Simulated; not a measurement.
Results of a calculation; reference values are marked as such.
All-electron atom: the hafnium ion Hf2+ in [Xe] 4f14 5d2.

Code: a radial shooting solver on a logarithmic mesh with Libxc functionals. Model: Dirac Kohn-Sham, PBEsol, spin-unpolarised, spherical densities, point nucleus; open shells fill j = l - 1/2 first.

Energy parts (hartree):
| part | energy |
|---|---|
| total | -15092.3254 |
| kinetic | 16884.5473 |
| electron-nucleus | -37557.2250 |
| Hartree | 5885.0993 |
| exchange-correlation | -304.7470 |

Orbitals (lengths in bohr, moments of r in powers of bohr; r(max) is where P^2 peaks):
orbital,occ.,eigenvalue (hartree),r(max),<r^2>,small-component weight
1s1/2,2,-2395.745,0.01190,0.0004952,7.33e-02
2s1/2,2,-409.9125,0.06826,0.007585,1.65e-02
2p1/2,2,-391.5276,0.05092,0.005434,1.66e-02
2p3/2,4,-347.7493,0.05755,0.006640,1.51e-02
3s1/2,2,-93.80601,0.1924,0.04971,5.41e-03
3p1/2,2,-85.65785,0.1804,0.04573,5.35e-03
3p3/2,4,-76.27725,0.1941,0.05240,4.91e-03
3d3/2,4,-62.48547,0.1524,0.04081,4.80e-03
3d5/2,6,-60.43911,0.1562,0.04265,4.68e-03
4s1/2,2,-19.32117,0.4378,0.2478,1.77e-03
4p1/2,2,-15.98484,0.4383,0.2568,1.68e-03
4p3/2,4,-13.83497,0.4674,0.2934,1.51e-03
4d3/2,4,-8.35273,0.4660,0.3245,1.32e-03
4d5/2,6,-7.95904,0.4753,0.3387,1.27e-03
5s1/2,2,-3.00249,1.016,1.453,3.71e-04
5p1/2,2,-2.05830,1.099,1.817,2.98e-04
5p3/2,4,-1.77157,1.187,2.141,2.54e-04
4f5/2,6,-1.19745,0.4517,0.5809,8.44e-04
4f7/2,8,-1.13331,0.4569,0.6054,8.23e-04
6s1/2,0,-0.63577,2.663,10.07,5.77e-05
5d3/2,2,-0.62076,1.614,5.092,1.09e-04
5d5/2,0,-0.59947,1.663,5.397,1.02e-04
6p1/2,0,-0.45640,3.186,14.58,4.06e-05
6p3/2,0,-0.42401,3.427,16.55,3.66e-05

The highest occupied level is 5d3/2 at -16.892 eV. The configuration is held as typed, so some empty levels lie below it. For comparison, the ionisation energy in NIST's Atomic Spectra Database is 22.55 eV (theoretical). In exact Kohn-Sham theory the highest level is minus the ionisation energy, but local and semilocal functionals leave it too shallow, through self-interaction and a potential that decays too fast; potentials with the right tail come closer. Summed over all electrons, <r^2> = 40.00 bohr^2, which gives a Langevin (diamagnetic) susceptibility term of -31.7 x 10^-6 cm^3/mol.

Beside tabulated values, note that spin-unpolarised runs miss the spin-polarisation part of the exchange energy of open shells.

The calculation behind this took 0.28 s on one thread (processor not recorded).
